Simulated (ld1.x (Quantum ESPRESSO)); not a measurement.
# ruthenium: ultrasoft pseudisation with PW91, fully relativistic reference atom.

Ru, ultrasoft, made with ld1.x (Quantum ESPRESSO) 7.5 (PW91, fully relativistic). Core [Ar] 3d10 4s2, reference 4p6 4d6 5s0 5p0 (charge +2). Waves: 5s (bound, empty): rcut 2.10, rcutus 2.50 bohr; 5s channel at -1.1 Ry: rcut 2.10, rcutus 2.50 bohr; 4p (bound): rcut 1.45, rcutus 1.80 bohr; 5p (bound, empty): rcut 1.45, rcutus 1.80 bohr; 4d (bound): rcut 2.00, rcutus 2.20 bohr; 4d channel at 1.3 Ry: rcut 2.00, rcutus 2.20 bohr. Local part: all-electron potential smoothed inside 2.15 bohr (lloc = -1). Core correction: Bessel-smoothed model core, default radius (core density twice the valence density). Augmentation charge: built from norm-conserving waves at rcut, not smoothed further.

Open shells are filled in proportion to 2j + 1 (rel_dist='average').

Problem. Does the generator finish with these settings?

Solution. Yes, a potential is produced.

Problem. Is the overlap operator S = 1 + Σ q|β⟩⟨β| positive definite (Bessel basis up to 400 Ry)?

Solution. Yes: its lowest eigenvalue is 0.15 (p1/2 channel).

Problem. Tests: 4p6 4d7 5s1 5p0; 4p6 4d7 5s0 5p0; 4p6 4d5 5s0 5p0; 4p6 4d6 5s1 5p0; 4p6 4d7 5s0.5 5p0; 4p6 4d6 5s2 5p0; 4p5 4d7 5s1 5p0. Which has the largest error in its energy relative to the reference configuration, and how large is it?

Solution. 4p6 4d5 5s0 5p0, with -450 meV (all-electron minus pseudo) on +30.69 eV.

A Bessel basis up to 400 Ry misses an occupied level by 0.72 Ry, so cutoffs and ghosts were not judged.

Time and hardware: the run behind this took 2.3 s of wall time on one thread (processor not recorded).
